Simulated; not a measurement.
Species: Pb+. Configuration: [Xe] 4f14 5d10 6s1 6p2 (not the ground configuration). All-electron calculation, scalar-relativistic Kohn-Sham, B86b exchange with PBE correlation, spin-polarised, spherical densities, finite nucleus; open shells are filled with parallel spins first (spin-orbit coupling, left out, can overturn this in heavy ions); Fermi nuclear charge, rms radius 5.5012 fm. Program: a radial shooting solver on a logarithmic mesh with Libxc functionals.

Radial electron density D(r) = 4 pi r^2 rho(r):

r (bohr),D(r) (e/bohr),spin D(r)
0.001136,14.85,0.00137
0.001322,18.38,0.00169
0.001539,22.62,0.00207
0.001792,27.68,0.00251
0.002086,33.64,0.00302
0.002428,40.54,0.00360
0.002827,48.41,0.00424
0.003317,57.66,0.00496
0.003862,67.20,0.00566
0.004496,77.18,0.00633
0.005234,87.17,0.00691
0.006093,96.57,0.00735
0.007094,104.7,0.00757
0.008258,110.8,0.00755
0.009691,114.2,0.00727
0.01128,114.5,0.00689
0.01313,111.9,0.00664
0.01529,107.6,0.00694
0.0178,103.4,0.00831
0.02072,101.5,0.0112
0.02412,104.3,0.0159
0.02831,113.6,0.0222
0.03296,127.4,0.0277
0.03837,142.3,0.0300
0.04466,153.1,0.0263
0.052,155.1,0.0155
0.06053,147.0,0.000567
0.07047,133.4,-0.0108
0.0827,122.7,-0.00812
0.09627,123.5,0.0124
0.1121,134.3,0.0407
0.1305,144.8,0.0554
0.1519,142.1,0.0409
0.1768,122.6,0.00909
0.2059,97.21,-0.00233
0.2416,82.49,0.0351
0.2812,86.16,0.0871
0.3274,95.93,0.0909
0.3811,95.65,0.0329
0.4437,79.96,-0.00862
0.5166,57.24,0.0550
0.6014,39.01,0.197
0.7057,29.44,0.272
0.8215,25.99,0.166
0.9564,22.99,-0.0256
1.113,18.45,-0.0772
1.296,13.20,0.164
1.509,8.674,0.640
1.757,5.495,1.13
2.061,3.443,1.44
2.4,2.269,1.44
2.794,1.484,1.19
3.252,0.9103,0.824
3.786,0.4982,0.478
4.408,0.2348,0.231
5.132,0.09238,0.0919
6.022,0.02724,0.0272
7.011,0.006474,0.00647
8.161,0.001120,0.00112
9.501,0.0001344,0.000134

D(r) has 4 maxima, at r = 0.0106, 0.0496, 0.138, 0.352 bohr, and minima at 0.0206, 0.0882, 0.251 bohr, inside which lie 1.87, 10.96, 30.12 electrons.

Time and hardware: the run behind this took 0.31 s on one thread (processor not recorded).
